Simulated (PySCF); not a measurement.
Si(CCH)2(Me)(OH) (C₅H₆OSi), SMILES C#C[Si](C)(O)C#C. Heavy atoms are numbered as in [CH:1]#[C:2][Si:3]([CH3:4])([OH:5])[C:6]#[CH:7]. Hydrogens are named by the atom that carries them.

Geometry optimised at PBE0-D3(BJ)/def2-SVP. Other conformers were not sampled.

The numbers are results of PBE0/def2-TZVP in PySCF, not measurements.

Atomic charges (e), one atom of each kind:

```json
[
 {"atom": "C1 (CH)", "IAO": "-0.18", "meta-Löwdin": "-0.15", "Mulliken": "-0.16"},
 {"atom": "C2", "IAO": "(withheld)", "meta-Löwdin": "-0.32", "Mulliken": "-0.16"},
 {"atom": "Si3", "IAO": "(withheld)", "meta-Löwdin": "1.16", "Mulliken": "0.50"},
 {"atom": "C4 (CH3)", "IAO": "-0.75", "meta-Löwdin": "-0.62", "Mulliken": "-0.48"},
 {"atom": "O5 (OH)", "IAO": "(withheld)", "meta-Löwdin": "-0.75", "Mulliken": "-0.52"},
 {"atom": "H on C1", "IAO": "0.21", "meta-Löwdin": "0.18", "Mulliken": "0.18"},
 {"atom": "H on C4", "IAO": "0.17", "meta-Löwdin": "0.14", "Mulliken": "0.15"},
 {"atom": "H on O5", "IAO": "(withheld)", "meta-Löwdin": "0.36", "Mulliken": "0.33"}
]
```

Some entries are withheld; supply them. (Estimate from the structure and the level; the computed values follow.)


- C2, IAO: -0.36
- Si3, IAO: 1.33
- O5 (OH), IAO: -0.79
- H on O5, IAO: 0.38

Give the Mayer and Wiberg (Löwdin basis) orders of the bonds. (The exact figures need the calculation; the answer reports its results.)


```csv
bond,Mayer,Wiberg
C1–C2,2.69,3.00
C2–Si3,0.97,1.06
Si3–C4,1.03,1.17
Si3–O5,1.23,1.62
Si3–C6,0.97,1.06
C6–C7,2.69,3.00
```
